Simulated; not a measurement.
Reaction (formal exchange of groups at a Ga–C bond): `C=[C]([GaH2])[GaH][F]` + `C#N` → `N#[C][GaH2]` + `C=[CH][GaH][F]`

Gas-phase electronic energies from the program, PBE0-D4/def2-TZVP geometries. CBS: MP2 limit from def2 TZ/QZ plus the TZ coupled-cluster correction, frozen cores. This one scheme is used for every species. For Ga outer-core shells are correlated without core-valence functions, which leaves a few kJ/mol of doubt a bond. Scalar relativity is left out up to krypton. Each species was taken in one conformer, which may not be the lowest.

```csv
level,ΔE (eV)
CCSD(T)/def2-SVP,-0.51
CCSD/CBS(def2),-0.51
```

(1) What does CCSD(T)/CBS give? (Estimate.)

Largest T1 diagnostic among the species: 0.014.

## Answers

(1) The calculation gave: -0.48 eV. The listed levels differ from it by -0.03, -0.03 eV.

Leaving LDA and LC-ωPBE aside and taking each functional with its dispersion term where it has one, the values, not all of them listed here, spread over 0.10 eV, from B2PLYP to revPBE-D4. LDA lies +0.09 eV from PBE without D4. The D4 term adds +0.09 eV with B3LYP and +0.05 eV with PBE0; it sums over pairs of atoms, weighted by their polarisabilities, and B3LYP, whose exchange is more repulsive, gets the larger term.

B3LYP here is the variant with VWN-RPA as its local correlation; programs differ in this.

CCSD(T)/CBS has its own doubt, a few kJ/mol and more with outer-core shells, so smaller differences from it don't rank the levels.

Wall times of runs on species here (3 to 10 atoms): CCSD(T)/def2-SVP single point (4 runs), 0.25 to 2.9 s each on 2 to 4 threads, plus one NVIDIA H100 GPU for one of the runs; PBE0-D4/def2-TZVP vibrational analysis (4 runs), 3.6 to 62 s each on 2 to 4 threads, plus one NVIDIA H100 GPU for one of the runs. They ran on AMD EPYC 7R13 or Arm Neoverse V2 (where recorded). Some hosts and some GPUs were shared, and the program was a development build.
